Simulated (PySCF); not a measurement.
PySCF input:

```python
from pyscf import gto, scf, dft

mol = gto.M(
    atom='''
    F     0.66129131    0.55969475   -0.91586189
    H     0.63578828    0.50609220   -1.85111092
    O    -0.64788078   -0.54862392    0.88881943
    H    -0.09629522   -1.12242228    1.45431959
    H    -0.13496538   -0.11661944    0.11449407
    H    -1.17310316    0.08468821    1.41449881
    ''',
    basis='def2-tzvpd',
    charge=1,
    spin=0,
    verbose=4,
)

mf = dft.RKS(mol, xc='m062x').density_fit(auxbasis='def2-universal-jkfit')
mf.grids.level = 4
mf.conv_tol = 1e-9
mf.max_cycle = 100
mf.max_memory = 1500
mf.kernel()
if not mf.converged:
    mf = mf.newton()
    mf.kernel(mf.make_rdm1())
mf.analyze()
```

Task: Predict the final energy.

Result: -177.18508 Eh (M06-2X/def2-TZVPD).

It need not be the lowest isomer of its formula.
